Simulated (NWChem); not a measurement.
System: C$_{2}$H$_{10}$AlN; SMILES of its parts N.[CH3][AlH][CH3]

NWChem printed, in part:

```
             Northwest Computational Chemistry Package (NWChem) 7.3.0
             --------------------------------------------------------

                             Geometry "geometry" -> ""
                             -------------------------

 Output coordinates in angstroms (scale by  1.889725989 to convert to a.u.)

  No.       Tag          Charge          X              Y              Z
 ---- ---------------- ---------- -------------- -------------- --------------
    1 Al                  13.0000     0.22404900     0.00044900    -0.49989600
    2 H                    1.0000    -0.01252300     0.00045800    -2.10652600
    3 C                    6.0000     0.82631000     1.70831000     0.32939000
    4 H                    1.0000     0.27081500     2.59888100    -0.03893900
    5 H                    1.0000     1.89694200     1.90083900     0.09757600
    6 H                    1.0000     0.74940100     1.70525000     1.43945500
    7 C                    6.0000     0.83333100    -1.70543900     0.32832800
    8 H                    1.0000     1.90453800    -1.89378800     0.09573200
    9 H                    1.0000     0.28100300    -2.59797600    -0.04001500
   10 H                    1.0000     0.75714000    -1.70312900     1.43844100
   11 N                    7.0000    -1.79671700    -0.00385600     0.07302500
   12 H                    1.0000    -2.28904200    -0.83277800    -0.28929700
   13 H                    1.0000    -2.29253700     0.82317100    -0.28892900
   14 H                    1.0000    -1.91432900    -0.00422000     1.09653800

 Effective nuclear repulsion energy (a.u.)     167.3020211383

                              NWChem Property Module
                              ----------------------

                                 NWChem DFT Module
                                 -----------------

 Summary of "ao basis" -> "ao basis" (spherical)
 ------------------------------------------------------------------------------
       Tag                 Description            Shells   Functions and Types
 ---------------- ------------------------------  ------  ---------------------
 Al                          sto-3g                  5        9   3s2p
 H                           sto-3g                  1        1   1s
 C                           sto-3g                  3        5   2s1p
 N                           sto-3g                  3        5   2s1p

            General Information
            -------------------
          SCF calculation type: DFT
          Wavefunction type:  closed shell.
          No. of atoms     :    14
          No. of electrons :    42
           Alpha electrons :    21
            Beta electrons :    21
          Charge           :     0
          Spin multiplicity:     1
          Use of symmetry is: off; symmetry adaption is: off
          Maximum number of iterations: 150
          AO basis - number of functions:    34
                     number of shells:    24
          Convergence on energy requested:  1.00D-06
          Convergence on density requested:  1.00D-05
          Convergence on gradient requested:  5.00D-04

              XC Information
              --------------
                         B3LYP Method XC Potential
                     Hartree-Fock (Exact) Exchange  0.200
                        Slater Exchange Functional  0.800 local
                    Becke 1988 Exchange Functional  0.720 non-local
              Lee-Yang-Parr Correlation Functional  0.810
                  VWN I RPA Correlation Functional  0.190 local

             Grid Information
             ----------------
          Grid used for XC integration:  medium
          Radial quadrature: Mura-Knowles
          Angular quadrature: Lebedev.
          Tag              B.-S. Rad. Rad. Pts. Rad. Cut. Ang. Pts.
          ---              ---------- --------- --------- ---------
          Al                  1.25       88           8.0       590
          H                   0.35       45          12.0       434
          C                   0.70       49          11.0       434
          N                   0.65       49          10.0       434
          Grid pruning is: on
          Number of quadrature shells:   685
          Spatial weights used:  Erf1

      Superposition of Atomic Density Guess
      -------------------------------------

 Sum of atomic energies:        -371.50407331

      Non-variational initial energy
      ------------------------------

 Total energy =    -371.644920
 1-e energy   =    -850.077771
 2-e energy   =     311.130830
 HOMO         =      -0.124446
 LUMO         =       0.391911

   convergence    iter        energy       DeltaE   RMS-Dens  Diis-err
 ---------------- ----- ----------------- --------- --------- ---------
 d= 0,ls=0.0,diis     1   -374.8433394335 -5.42D+02  1.88D-02  1.70D-01
 d= 0,ls=0.0,diis     2   -374.8698621155 -2.65D-02  5.65D-03  9.97D-03
 d= 0,ls=0.0,diis     3   -374.8713489111 -1.49D-03  1.97D-03  4.04D-03
 d= 0,ls=0.0,diis     4   -374.8720048015 -6.56D-04  3.54D-04  6.36D-05
 d= 0,ls=0.0,diis     5   -374.8720172158 -1.24D-05  6.39D-05  4.58D-06
 d= 0,ls=0.0,diis     6   -374.8720179651 -7.49D-07  6.43D-06  1.75D-08

         Total DFT energy =     -374.872017965075
      One electron energy =     -849.957269568509
           Coulomb energy =      348.079504078956
    Exchange-Corr. energy =      -40.296273613839
 Nuclear repulsion energy =      167.302021138317

 Numeric. integr. density =       41.999981143885

                       DFT Final Molecular Orbital Analysis
                       ------------------------------------

 Vector   19  Occ=2.000000D+00  E=-2.317163D-01
              MO Center=  1.5D-01,  2.5D-04, -4.3D-01, r^2= 3.4D+00
   Bfn.  Coefficient  Atom+Function         Bfn.  Coefficient  Atom+Function
  ----- ------------  ---------------      ----- ------------  ---------------
     6      0.447927   1 Al s                29     -0.411717  11 N  px
    10      0.322864   2 H  s                28     -0.274237  11 N  s
    14     -0.242377   3 C  py               22      0.241759   7 C  py
     2     -0.209827   1 Al s                21     -0.165669   7 C  px
    13     -0.164662   3 C  px               17     -0.155237   5 H  s

 Vector   20  Occ=2.000000D+00  E=-1.496009D-01
              MO Center=  6.6D-01,  8.4D-04,  1.1D-01, r^2= 3.1D+00
   Bfn.  Coefficient  Atom+Function         Bfn.  Coefficient  Atom+Function
  ----- ------------  ---------------      ----- ------------  ---------------
    14      0.448892   3 C  py               22      0.448457   7 C  py
     8     -0.339411   1 Al py               12     -0.226553   3 C  s
    20      0.226612   7 C  s                 4      0.190711   1 Al py
    15      0.189274   3 C  pz               23     -0.189043   7 C  pz
    21     -0.161370   7 C  px               13      0.159467   3 C  px

 Vector   21  Occ=2.000000D+00  E=-1.485267D-01
              MO Center=  2.8D-01,  1.0D-03, -1.0D+00, r^2= 2.9D+00
   Bfn.  Coefficient  Atom+Function         Bfn.  Coefficient  Atom+Function
  ----- ------------  ---------------      ----- ------------  ---------------
    10      0.621036   2 H  s                 9     -0.340503   1 Al pz
    14      0.240250   3 C  py               22     -0.239704   7 C  py
     5      0.186788   1 Al pz               15      0.166830   3 C  pz
    23      0.166588   7 C  pz               12     -0.139356   3 C  s
    20     -0.139257   7 C  s                18      0.127116   6 H  s

 Vector   22  Occ=0.000000D+00  E= 2.672352D-01
              MO Center= -1.6D+00, -3.4D-03,  3.6D-02, r^2= 2.5D+00
   Bfn.  Coefficient  Atom+Function         Bfn.  Coefficient  Atom+Function
  ----- ------------  ---------------      ----- ------------  ---------------
    28      1.224864  11 N  s                32     -0.608004  12 H  s
    33     -0.608013  13 H  s                34     -0.608009  14 H  s
     7      0.438331   1 Al px                6     -0.252370   1 Al s
    29     -0.236497  11 N  px               27     -0.188336  11 N  s
     3     -0.175576   1 Al px                9     -0.153014   1 Al pz

 Vector   23  Occ=0.000000D+00  E= 3.280803D-01
              MO Center=  6.0D-01,  1.2D-03, -5.5D-01, r^2= 2.5D+00
   Bfn.  Coefficient  Atom+Function         Bfn.  Coefficient  Atom+Function
  ----- ------------  ---------------      ----- ------------  ---------------
     6      0.767073   1 Al s                 7      0.699025   1 Al px
    10     -0.486696   2 H  s                12     -0.401223   3 C  s
    20     -0.401211   7 C  s                 3     -0.263301   1 Al px
    14      0.264613   3 C  py               22     -0.263767   7 C  py
    21      0.211574   7 C  px               13      0.210473   3 C  px

[...]

 DFT Linear Response polarizability / au
 Frequency  =       0.0773000 / au
 Wavelength =     589.4353558 / nm
              X              Y              Z
 -----------------------------------------------
 X      24.1496910     -0.0125458      1.6356582
 Y      -0.0125458     29.7829725      0.0045456
 Z       1.6356526      0.0045456     26.9193891
 -----------------------------------------------
 Eigenvalues =      23.3913408     29.7830008     27.6777111
 Isotropic   =      26.9506842
 Anisotropic =       5.6417432
 -----------------------------------------------

 Magnetic Dipole Response Matrix (nonzero elements):
```

Level: B3LYP/STO-3G. STO-3G and 3-21G are far too small for this property and stand as cheap habits. Structure relaxed at the PBE-D3(BJ)/def2-SVP level. No frequency run checked for a minimum.

Question: Reconstruct the input file.

Answer: Several could match; the one computed here: the input that was run:
```
start job
memory heap 200 mb stack 900 mb global 1100 mb
geometry units angstroms noautosym nocenter noautoz
  Al     0.224049     0.000449    -0.499896
  H     -0.012523     0.000458    -2.106526
  C      0.826310     1.708310     0.329390
  H      0.270815     2.598881    -0.038939
  H      1.896942     1.900839     0.097576
  H      0.749401     1.705250     1.439455
  C      0.833331    -1.705439     0.328328
  H      1.904538    -1.893788     0.095732
  H      0.281003    -2.597976    -0.040015
  H      0.757140    -1.703129     1.438441
  N     -1.796717    -0.003856     0.073025
  H     -2.289042    -0.832778    -0.289297
  H     -2.292537     0.823171    -0.288929
  H     -1.914329    -0.004220     1.096538
end
basis spherical
  Al library sto-3g
  H library sto-3g
  C library sto-3g
  N library sto-3g
end
dft
  xc b3lyp
  iterations 150
end
property
  response 1 0.0773
end
task dft property
```
